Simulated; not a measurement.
Consider the ligand exchange at a B–C bond: `BC[SiH2]CC` + `[CH3][AlH][OH]` → `B[O][AlH][CH3]` + `CC[SiH2]C`.

Calculated with an electronic-structure code (gas phase, PBE0-D4/def2-TZVP geometries, no zero-point term in ΔE). CCSD(T)/CBS is the MP2 limit (def2-TZVPP, def2-QZVPP) plus CCSD(T) − MP2 in def2-TZVPP, frozen cores. Functionals use def2-TZVPP. B3LYP here is the variant with VWN-RPA as its local correlation; programs differ in this. One conformer a species, not always the lowest.

```csv
level,ΔE (kJ/mol),difference from CCSD(T)/CBS
PBE-D4,-115.2,4.2
r2SCAN-D4,-120.8,-1.4
PBE0-D4,-117.2,2.2
B3LYP-D4,-127.1,-7.7
ωB97X-V,-121.8,-2.4
ωB97M-V,-120.9,-1.5
B2PLYP,-128.7,-9.3
PBE,-118.6,0.8
r2SCAN,-121.8,-2.4
PBE0,-120.2,-0.8
B3LYP,-132.4,-13.0
HF/def2-TZVPP,-142.8,-23.4
MP2/def2-TZVPP,-119.0,0.4
SCS-MP2/def2-TZVPP,-124.2,-4.8
CCSD/def2-TZVPP,-123.6,-4.2
CCSD(T)/def2-TZVPP,-121.1,-1.7
HF/def2-QZVPP,-143.4,-24.0
MP2/def2-QZVPP,-118.2,1.2
SCS-MP2/def2-QZVPP,-123.5,-4.1
HF/CBS(def2),-143.5,-24.1
MP2/CBS(def2),-117.3,2.1
CCSD/CBS(def2),-121.9,-2.5
CCSD(T)/CBS,-119.4,0
```

Largest T1 diagnostic among the species: 0.013.

In def2-TZVPP, CCSD(T) changes the Hartree–Fock value by +21.6 kJ/mol (the triples alone add +2.5 kJ/mol) and MP2 changes it by +23.8 kJ/mol. The D4 term adds +5.3 kJ/mol with B3LYP and +3.0 kJ/mol with PBE0; it sums over pairs of atoms, weighted by their polarisabilities, and B3LYP, whose exchange is more repulsive, gets the larger term.

CCSD(T)/CBS has its own doubt, a few kJ/mol and more with outer-core shells, so smaller differences from it don't rank the levels.

Wall-clock times of runs on species here (8 to 16 atoms): PBE-D4/def2-TZVPP single point (4 runs), 1.8 to 4.3 s each; r2SCAN-D4/def2-TZVPP single point (4 runs), 2.8 to 7.5 s each; MP2/def2-QZVPP single point (4 runs), 18 to 49 s each; PBE0-D4/def2-TZVP vibrational analysis (3 runs), 98 s to 2.2 min each. They ran on 2 to 4 threads of Arm Neoverse V1 or Intel Xeon Platinum 8488C (where recorded). Some hosts were shared with other jobs. The program was a development build.
